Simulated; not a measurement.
Values are calculated unless marked as measured or tabulated.
All-electron atom: Mg2+ in [Ne].

Level of theory: non-relativistic Kohn-Sham, exchange-only LDA, spin-unpolarised, spherical densities, point nucleus (a radial shooting solver on a logarithmic mesh with Libxc functionals).

Energy parts (hartree):
total: -197.47052
kinetic: 197.47052
electron-nucleus: -468.19222
Hartree: 87.47734
exchange: -14.22615

Orbitals (lengths in bohr, moments of r in powers of bohr):
| orbital | occ. | eigenvalue (hartree) | <r^2> |
|---|---|---|---|
| 1s | 2 | -46.63732 | 0.02327 |
| 2s | 2 | -3.57196 | 0.5915 |
| 2p | 6 | -2.38611 | 0.6038 |
| 3s | 0 | -0.63093 | 7.406 |
| 3p | 0 | -0.44344 | 10.83 |
| 3d | 0 | -0.24580 | 23.36 |

The highest occupied level is 2p at -64.929 eV. Summed over all electrons, <r^2> = 4.852 bohr^2, which gives a Langevin (diamagnetic) susceptibility term of -3.84 x 10^-6 cm^3/mol. The electron density at the nucleus is 1082 e/bohr^3. The density falls to 0.001 e/bohr^3 at r = 2.22 bohr.

Timing: the calculation behind this took 4.2 s of wall time on one thread (processor not recorded).
